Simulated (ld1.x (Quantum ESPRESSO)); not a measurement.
Building the ultrasoft potential for astatine (At) (LDA (PZ), scalar-relativistic).

astatine (At), ultrasoft, made with ld1.x (Quantum ESPRESSO) 7.5 (LDA (PZ), scalar-relativistic). Core [Xe] 4f14 5d10, reference 6s1.75 6p5.25. Waves: 6s (bound): rcut 1.35, rcutus 1.75 bohr; 6s channel at -1.05 Ry: rcut 1.35, rcutus 1.75 bohr; 6p (bound): rcut 1.80, rcutus 2.45 bohr; 6p channel at 0.55 Ry: rcut 1.80, rcutus 2.45 bohr; 6d channel at 0.45 Ry: rc 2.55 bohr. Local part: the d channel. Core correction: none. Augmentation charge: built from norm-conserving waves at rcut, not smoothed further.

Results:

```json
{
  "Largest excitation error": "+28 meV (all-electron minus pseudo) for 6s2 6p2, out of 7 test configurations",
  "Lowest eigenvalue of the overlap operator": "-0.36 (s channel); it is negative, so in a basis up to 400 Ry S is not positive definite and the file is unfit for use"
}
```

The ghost test of this file was not conclusive. Its overlap operator is not positive definite in a basis up to 400 Ry (lowest eigenvalue s -0.36), so the file is unfit for use: the generalised eigenproblem breaks down once the basis is large enough, and its test numbers describe a broken file.

Generation and tests took about 1.7 s on one core of a shared server CPU.
